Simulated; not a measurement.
Rn, configuration [Rn].

All-electron calculation, scalar-relativistic Kohn-Sham, r2SCAN, spin-polarised, spherical densities, finite nucleus; meta-GGA in the generalised Kohn-Sham scheme; Fermi nuclear charge, rms radius 5.6915 fm. Program: a radial shooting solver on a logarithmic mesh with Libxc functionals.

Energy parts (hartree):
part                       energy
total                 -23550.2104
kinetic                26987.3998
electron-nucleus      -59069.3970
Hartree                 8951.8854
exchange-correlation    -420.0987

Orbitals (lengths in bohr, moments of r in powers of bohr; r(max) is where P^2 peaks):
orbital  occ.  eigenvalue (hartree)    r(max)   <1/r>
1s          2             -3626.016  0.009126   109.2
2s          2             -661.5142   0.05340   25.72
2p          6             -561.0113   0.04490   22.18
3s          2             -162.7199    0.1506   9.532
3p          6             -134.1870    0.1518   8.514
3d         10             -106.7454    0.1240   7.947
4s          2             -39.07837    0.3374   4.121
4p          6             -29.69896    0.3574   3.682
4d         10             -19.32821    0.3621   3.318
4f         14              -8.04573    0.3216   2.949
5s          2              -7.53583    0.7209   1.782
5p          6              -4.80234    0.8008   1.539
5d         10              -1.74009    0.9337   1.221
6s          2              -0.82767     1.655  0.6905
6p          6              -0.29570     2.062  0.5177

The highest occupied level is 6p at -8.047 eV. Summed over all electrons, <r^2> = 75.88 bohr^2, which gives a Langevin (diamagnetic) susceptibility term of -60.1 x 10^-6 cm^3/mol. For comparison, the ionisation energy in NIST's Atomic Spectra Database is 10.749 eV (measured). In exact Kohn-Sham theory the highest level is minus the ionisation energy, but local and semilocal functionals leave it too shallow, through self-interaction and a potential that decays too fast; potentials with the right tail come closer.

Beside tabulated values, note that scalar-relativistic runs lack spin-orbit coupling.

The run behind this took 3.3 s on one thread (processor not recorded).
